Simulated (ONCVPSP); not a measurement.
Plane-wave convergence, ONCV potential for mercury

- Element: mercury (Hg)
- Generator: ONCVPSP 4.0.1
- Type: optimised norm-conserving Vanderbilt (ONCV)
- Functional: PBE
- Relativity: scalar-relativistic
- Frozen core: [Xe] 4f14
- Valence charge: 12
- Reference configuration: 5d10 6s2
- Partial waves: 6s: rc 1.85 bohr, ncon 4, nbas 7, qcut 2.9 1/bohr, 2 projectors, debl 2.8 Ha; p scattering state at 0.08 Ha: rc 1.90 bohr, ncon 3, nbas 7, qcut 3.8 1/bohr, 2 projectors, debl 3.9 Ha; 5d: rc 1.85 bohr, ncon 4, nbas 9, qcut 8.1 1/bohr, local
- Local potential: the d channel
- Core correction: Teter function, fcfact 4.75, rcfact 1.4

Problem. For each optimised wave give the share of its norm inside rc, the residual kinetic energy above qcut (Ha) and the cutoffs (Ha) for errors of 10, 1, 0.1 and 0.01 mHa per electron.

Solution.

```csv
wave,norm inside rc,residual KE,10 mHa,1 mHa,0.1 mHa,0.01 mHa
6s,0.185,3.2e-03,3.3,10.1,34.0,49.0
s projector 2,0.110,1.5e-01,25.9,48.3,56.1,79.8
p projector 1,0.097,7.2e-03,4.6,42.8,54.6,77.0
p projector 2,0.128,2.9e-01,12.6,61.1,77.1,104.7
5d,0.764,3.6e-07,17.2,21.9,25.8,28.9
```

The occupied waves need 22 Ha and 34 Ha for 1 and 0.1 mHa. The cutoffs count occupied waves only; projector 2 of the p channel, the hardest unoccupied one, needs 61 Ha at the loose tolerance. Note: ghosts flagged at negative energy: p at -10.1 eV; GHOST(+) flagged for s at 7.8 eV, p at 510.6 eV. A true bound ghost makes a file unfit for plane-wave use. 2 of 4 tests not solved or not reliable.

The ONCVPSP run behind this took 4.1 s of wall time on one thread (processor not recorded).
